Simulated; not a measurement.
Reactions of BClH2OS, SMILES `OB(S)Cl`.

Calculated with an electronic-structure code (gas phase, PBE0-D4/def2-TZVP geometries, no zero-point term in ΔE). CCSD(T)/CBS is the MP2 limit (def2-TZVPP, def2-QZVPP) plus CCSD(T) − MP2 in def2-TZVPP, frozen cores. This one scheme is used for every species. DFT in def2-TZVPP. One conformer a species, not always the lowest.

```
                                      reaction  CCSD/CBS(def2) (kJ/mol)  r2SCAN-D4 (kJ/mol)  CCSD(T)/CBS(def2) (kJ/mol)
             `OB(S)Cl` + H–F → `FB(S)Cl` + H₂O                       -4                  -8                          -3
`OB(S)Cl` + `[SiH3]Cl` → `OB(S)[SiH2]Cl` + HCl                      105                 105                         103
             `OB(S)Cl` + H₂O → `OB(O)Cl` + H₂S                      -63                 -62                         -59
          `OB(S)Cl` + CH₃OH → `COB(O)Cl` + H₂S                      -69                 -64                         -66
         `OB(S)Cl` + `C=S` → `OB(Cl)C=S` + H₂S                       41                  42                          40
           `OB(S)Cl` + `BS` → `BSB(O)Cl` + H₂S                       24                  27                          23
             `OB(S)Cl` + NH₃ → `NB(S)Cl` + H₂O                       13                  19                          13
```

Largest T1 diagnostic: 0.016, for `C=S`.

Wall times of runs on species here (2 to 9 atoms): PBE0-D4/def2-TZVPP single point (17 runs), 0.15 to 10 s each; MP2/def2-QZVPP single point (6 runs), 7 to 43 s each. They ran on 2 to 4 threads of various AMD EPYC, Arm Neoverse and Intel Xeon processors (where recorded). Some hosts were shared, and the program was a development build.
